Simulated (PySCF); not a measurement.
Intended: H₃BN, charge +1, singlet, at a GFN2-xTB geometry (a state made from the parent by changing its charge), TPSS/6-31G run with PySCF.

Input for PySCF:
```python
from pyscf import gto, scf, dft

mol = gto.Mole()
mol.atom = '''
    B     0.772743   -0.103468   -0.020564
    N    -0.509250    0.068187    0.013552
    H     1.912240   -0.256043   -0.050889
    H    -0.993148    0.956357    0.188094
    H    -1.218056   -0.660283   -0.129249
'''
mol.basis = '6-31g'
mol.charge = 1
mol.spin = 0
mol.verbose = 4
mol.build()

mf = dft.RKS(mol)
mf.xc = 'tpssx'
mf.kernel()
```

What the program printed (banner, timings and long lists left out):

```
[INPUT] Symbol           X                Y                Z      unit          X                Y                Z       unit  Magmom
[INPUT]  1 B      0.772743000000  -0.103468000000  -0.020564000000 AA    1.460272634675  -0.195526182656  -0.038860328026 Bohr   0.0
[INPUT]  2 N     -0.509250000000   0.068187000000   0.013552000000 AA   -0.962343028935   0.128854755256   0.025609568440 Bohr   0.0
[INPUT]  3 H      1.912240000000  -0.256043000000  -0.050889000000 AA    3.613609884438  -0.483851146112  -0.096166272753 Bohr   0.0
[INPUT]  4 H     -0.993148000000   0.956357000000   0.188094000000 AA   -1.876777721160   1.807252807311   0.355446145674 Bohr   0.0
[INPUT]  5 H     -1.218056000000  -0.660283000000  -0.129249000000 AA   -2.301792244383  -1.247754034706  -0.244245211874 Bohr   0.0

nuclear repulsion = 28.5585726188425
number of shells = 16
number of NR pGTOs = 56
number of NR cGTOs = 24
basis = 6-31g
ecp = {}

******** <class 'pyscf.dft.rks.RKS'> ********
method = RKS
initial guess = minao
damping factor = 0
level_shift factor = 0
DIIS = <class 'pyscf.scf.diis.CDIIS'>
diis_start_cycle = 1
diis_space = 8
diis_damp = 0
SCF conv_tol = 1e-09
SCF conv_tol_grad = None
SCF max_cycles = 50
direct_scf = True
direct_scf_tol = 1e-13
XC library pyscf.dft.libxc version 7.1.2
    S. Lehtola, C. Steigemann, M. J. T. Oliveira, and M. A. L. Marques,  SoftwareX 7, 1–5 (2018)
XC functionals = tpssx
Traceback (most recent call last):
  File "input.py", line 19, in <module>
  File "<string>", line 2, in kernel
  File "site-packages/pyscf/scf/hf.py", line 2089, in scf
  File "site-packages/pyscf/dft/rks.py", line 556, in dump_flags
  File "site-packages/pyscf/dft/rks.py", line 367, in dump_flags
  File "site-packages/pyscf/dft/libxc.py", line 301, in xc_reference
  File "site-packages/pyscf/dft/libxc.py", line 1435, in _get_xc
  File "site-packages/pyscf/dft/libxc.py", line 1426, in _get_system_xc
  File "site-packages/pyscf/dft/libxc.py", line 1279, in __init__
  File "site-packages/pyscf/dft/libxc.py", line 686, in parse_xc
  File "site-packages/pyscf/dft/libxc.py", line 637, in parse_token
KeyError: "LibXCFunctional: name 'TPSSX' not found."
```

Problem. What went wrong, and how is it mended?

Solution. The functional is misspelt as tpssx. The program stops before any SCF cycle: `KeyError: "LibXCFunctional: name 'TPSSX' not found."`. Mend: type tpss.
```diff
 mf = dft.RKS(mol)
-mf.xc = 'tpssx'
+mf.xc = 'tpss'
 mf.kernel()
```
The mended run converges to -81.10120 Eh.
